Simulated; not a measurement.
CH2BO2, SMILES `O=C[B-]O` (charge -1, multiplicity 3).

Cartesian coordinates (Å):
```xyz
6

O     -0.8422     1.1685    -0.0212
C     -0.8588    -0.1141     0.0870
B      0.4428    -0.8945     0.0345
O      1.6613    -0.2474    -0.1293
H     -1.8399    -0.6131     0.2169
H      1.4368     0.7005    -0.1879
```
Charge -1, spin multiplicity 3.

Task: Give the CASSCF energy and the corrected energy for frozen-core SC-NEVPT2@CASSCF(2e,2o)/aug-cc-pVTZ // B3LYP-D3(BJ)/def2-TZVPD run with an electronic-structure code.

Result: 
* **CASSCF energy**: -213.4914 Ha
* **corrected energy**: -214.2310 Ha
